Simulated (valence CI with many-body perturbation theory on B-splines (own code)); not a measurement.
**Questions on Db⁶⁶⁺**

Level of theory: configuration interaction combined with many-body perturbation theory (CI+MBPT): three valence electrons over a frozen Dirac-Fock core [Kr], a basis of 7 s, 7 p, 8 d, 6 f, 4 g, 1 h functions for each j, with the one-electron correlation potential Σ1, the two-electron term Σ2, the three-electron term Σ3, Breit, model QED; selected CI, second order for the rest, scaled by the run's own slope (own B-spline code, finite nucleus).

No measured spectrum was set against this ion. As an estimate, large intervals hold to a few tenths of a per cent, small ones and those within an open d or f shell to about a per cent. Excitations out of the core, of the other parity, are not computed and may begin above about 226 eV (a cautious bound); beyond it only levels of the ground parity were kept, without lifetimes.

Levels are named by their leading jj configuration (3d3/2^4 stands for four electrons in 3d with j = 3/2), which in mixed levels can hold well under half, so a name can repeat and another be missing.

Rates and lifetimes use the calculated energies. Strong lines usually hold to 10 to 20 %, long lifetimes can be off by a factor of two.

Task: What is the ground level?

Result: (4d3/2^3) J=3/2, composition 43 % 4d³ ²D + 38 % 4d³ ⁴F + 13 % 4d³ ²P, g = 0.761.

Task: What is the ionisation energy?

Result: 4711 eV; NIST lists 4710 ± 40 eV (theoretical).

Task: How well does LS coupling describe the low levels?

Result: Among the lowest 19 levels the leading LS term, summed over configurations, holds 57 % on average. For single configurations the figures are 57 % in LS and 100 % in jj coupling. Terms mix most in the J = 3/2 level at 916080 cm⁻¹, where the leading one holds 38 %.

The run behind this took 28 s on one thread of Intel Xeon at 2.3 GHz. The host was shared with other jobs, which can slow a run.
